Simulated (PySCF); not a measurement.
Two species compared at the same levels of theory.

First species: C6H4F2.
SMILES: `Fc1ccccc1F`

Second species: C3H6O2.
Bonds: C1–C2, C2–C3, C3–O4 (double), C3–O5. Hydrogens: H6, H7, H8 on C1; H9, H10 on C2; H11 on O5.

Levels: CAM-B3LYP/def2-SVPD for dipole moment, HOMO energy, LUMO energy, HOMO–LUMO gap, static isotropic polarisability and electronic spatial extent ⟨r²⟩ about the centre of nuclear charge; TDDFT CAM-B3LYP/def2-SVPD for lowest singlet excitation; TDA CAM-B3LYP/def2-SVPD for lowest triplet excitation (Tamm–Dancoff); GFN2-xTB for rotational constant A and rotational constant C. Geometries: GFN2-xTB. Each structure is a single optimised conformer of the isolated species, non-relativistic unless stated. Electronic properties by PySCF.

Dipoles, sizes and rotational constants follow the conformer. The torsions of the flexible species, by atom-mapped SMILES:
- `[CH3:1][CH2:2][C:3](=[O:4])[OH:5]`: C1–C2–C3–O4 0°, H–O5–C3–C2 180°

Problem. Which of the two has the higher dipole moment, and by how much?

Solution. The first: 2.83 D against 1.73 D, a difference of 1.10 D.

Problem. Which has the higher rotational constant A?

Solution. The second: 10.256 GHz against 3.234 GHz, a difference of 7.022 GHz.

Problem. Which of the two has the higher T1 energy, and by how much?

Solution. The second: 5.46 eV against 4.16 eV, a difference of 1.30 eV.

Problem. Which of the two has the higher HOMO energy, and by how much?

Solution. The first: -8.71 eV against -9.72 eV, a difference of 1.01 eV.

Problem. Which has the higher rotational constant C?

Solution. The second: 2.903 GHz against 1.326 GHz, a difference of 1.577 GHz.

Problem. Which has the higher ⟨r²⟩?

Solution. The first: 821 bohr² against 440 bohr², a difference of 381 bohr².

Problem. Which of the two has the higher LUMO energy, and by how much?

Solution. The second: 1.04 eV against 0.32 eV, a difference of 0.72 eV.

Problem. Which has the higher static isotropic polarisability?

Solution. The first: 67.0 au against 44.7 au, a difference of 22.3 au.

On the first: The polarisability is 9.93 Å³ as a volume (1 au = 0.148185 Å³), or 1.15 au for each of the 58 electrons. Point group C2v permits a dipole; with 2.83 D the species has a pure rotational spectrum.

On the second: The principal polarisabilities are 36.0, 46.8 and 51.4 au; their mean is the isotropic value. The dipole matches unit charges of opposite sign 0.36 Å apart (1 e·Å = 4.8032 D).

Timing: of two timed runs behind this (TDDFT CAM-B3LYP/def2-SVPD; inputs of 11 to 12 atoms), the shorter took 18 s of wall time and the longer 53 s, on one thread (processor not recorded).
